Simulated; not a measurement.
Program: an electronic-structure code. Geometries: PBE0-D4/def2-TZVP. ΔE: electronic, gas phase. CCSD(T)/CBS is the MP2 limit (def2-TZVPP, def2-QZVPP) plus CCSD(T) − MP2 in def2-TZVPP, frozen cores. Functionals use def2-TZVPP. B3LYP here is the variant with VWN-RPA as its local correlation; programs differ in this. For Se outer-core shells are correlated without core-valence functions, which leaves a few kJ/mol of doubt a bond. Scalar relativity is left out up to krypton. Each species was taken in one conformer, which may not be the lowest.

Reaction (formal exchange of groups at the Se–Si bond): `C[Se][SiH2]O` + `[SiH3]S` → `C[Se][SiH2]S` + silanol

`C[Se][SiH2]O`:

```xyz
10

C    -1.572    0.832   -0.226
Se   -0.836   -0.650   -1.274
Si    0.986   -0.988    0.004
O     1.947    0.352   -0.002
H    -0.860    1.653   -0.201
H    -1.814    0.498    0.781
H    -2.481    1.149   -0.734
H     1.669   -2.163   -0.593
H     0.603   -1.272    1.415
H     2.358    0.589    0.831
```

`[SiH3]S`:

```xyz
6

Si   -0.516   -0.099   -0.053
S     1.226    0.931    0.633
H    -0.613   -0.084   -1.535
H    -1.654    0.645    0.536
H    -0.536   -1.509    0.413
H     2.092    0.117    0.006
```

`C[Se][SiH2]S`:

```xyz
10

C    -0.305    0.305    1.739
Se   -1.406   -0.592    0.392
Si   -0.235    0.088   -1.418
S     1.831   -0.455   -1.348
H     0.740    0.036    1.596
H    -0.650   -0.052    2.707
H    -0.437    1.383    1.674
H    -0.185    1.567   -1.535
H    -0.941   -0.510   -2.578
H     1.588   -1.772   -1.229
```

`O[SiH3]`:

Z-matrix (Å, degrees):
```
Si
O 1 1.648
H 1 1.489 2 111.7
H 1 1.489 2 111.7 3 120.9
H 1 1.481 2 105.9 3 -119.6
H 2 0.957 1 117.9 3 -60.5
```

Task: Is it downhill or uphill in electronic energy at CCSD(T)/CBS, and by how much? (An estimate is asked.)

Result: The calculation gave: Downhill: ΔE = -4.7 kJ/mol.

Task: What do these levels give: B3LYP-D4, ωB97X-V, ωB97M-V, r2SCAN, PBE0, CCSD(T)/def2-TZVPP? (An estimate is asked.)

Result: the program gave: B3LYP-D4 -4.9, ωB97X-V -2.9, ωB97M-V -3.3, r2SCAN -3.0, PBE0 -2.7, CCSD(T)/def2-TZVPP -4.0 kJ/mol.

Largest T1 diagnostic among the species: 0.011.

The D4 term adds −3.1 kJ/mol with B3LYP and −1.8 kJ/mol with PBE0; it sums over pairs of atoms, weighted by their polarisabilities, and B3LYP, whose exchange is more repulsive, gets the larger term.

Wall times of runs on species here (6 to 10 atoms): PBE0-D4/def2-TZVPP single point (4 runs), 1 to 4.3 s each on 2 to 4 threads; B97M-V/def2-TZVPP single point (2 runs), 3.5 to 4.8 s each on 2 threads; wB97X-V/def2-TZVPP single point (4 runs), 3 to 11 s each on 2 to 4 threads; MP2/def2-QZVPP single point (4 runs), 4.3 to 25 s each on 2 to 4 threads; PBE0-D4/def2-TZVP vibrational analysis (2 runs), 22 to 28 s each on 2 threads; CCSD(T)/def2-TZVPP single point (4 runs), 5.5 s to 2.9 min each on 2 to 4 threads. They ran on Arm Neoverse V1 or Arm Neoverse V2 (where recorded). Some hosts were shared, so the times are rough. The program was a development build.
